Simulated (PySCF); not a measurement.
Computed with delta-SCF UKS SCAN, pcX-2 on the ionised atom, pcseg-1 elsewhere, spin-free X2C (PySCF 2.14.0). Geometries: PBE0-D3(BJ)/def2-SVP; isolated species, one conformer each. Values against the vacuum level. Spin–orbit coupling isn't in the SCF: each 2p doublet comes from a relaxed spin-free hole plus a matrix of the shell (mean-field spin–orbit coupling and the ground-state 2p splitting), with 2p3/2 averaged over its two sublevels.

Question: Order these sites by rising C 1s binding energy.
A. C1 in `[CH2:1]=[N:2][SiH2:3][O:4][CH3:5]`
B. C1 in `[CH2:1]=[C:2]1[CH2:3][CH2:4][C@H:5]1[B:6]([CH3:7])[CH3:8]`
C. C4 in `[CH3:1]/[CH:2]=[CH:3]\[CH2:4][SiH2:5][SiH2:6][NH:7][CH3:8]`
D. Carbon in `C[Si](C)(Cl)[Si](C)(C)Cl`

Answer: B (289.58 eV), C (290.06 eV), D (290.38 eV), A (292.27 eV).

From the lowest up, the atoms are bonded to: C (double bond) and 2 H (289.58); C, 2 H and Si (290.06); 3 H and Si (290.38); N (double bond) and 2 H (292.27).

Question: Order these sites by rising Si 1s binding energy.
A. Silicon in `C=N[SiH2]OC`
B. Silicon in `C[Si](C)(Cl)[Si](C)(C)Cl`
C. Si6 in `[CH3:1]/[CH:2]=[CH:3]\[CH2:4][SiH2:5][SiH2:6][NH:7][CH3:8]`

Answer: C (1846.06 eV), B (1846.68 eV), A (1847.33 eV).

From the lowest up, the atoms are bonded to: N, 2 H and Si (1846.06); Cl, 2 C and Si (1846.68); O, N and 2 H (1847.33).

Question: Rank by computed Si 2p3/2 binding energy, lowest first.
A. Si6 in `[CH3:1]/[CH:2]=[CH:3]\[CH2:4][SiH2:5][SiH2:6][NH:7][CH3:8]`
B. Silicon in `[Si](Cl)(C)([Si](C)(Cl)C)C`
C. Silicon in `C=N[SiH2]OC`

Answer: A (106.26 eV), B (106.85 eV), C (107.35 eV).

From the lowest up, the atoms are bonded to: N, 2 H and Si (106.26); Cl, 2 C and Si (106.85); O, N and 2 H (107.35).

Run times: 4 timed runs behind this (inputs of 12 to 23 atoms) took 45 s to 7.7 min of wall time each, on one thread of Arm Neoverse N1 or Intel Xeon 6975P-C (where recorded). Some hosts were shared, so the times are rough.
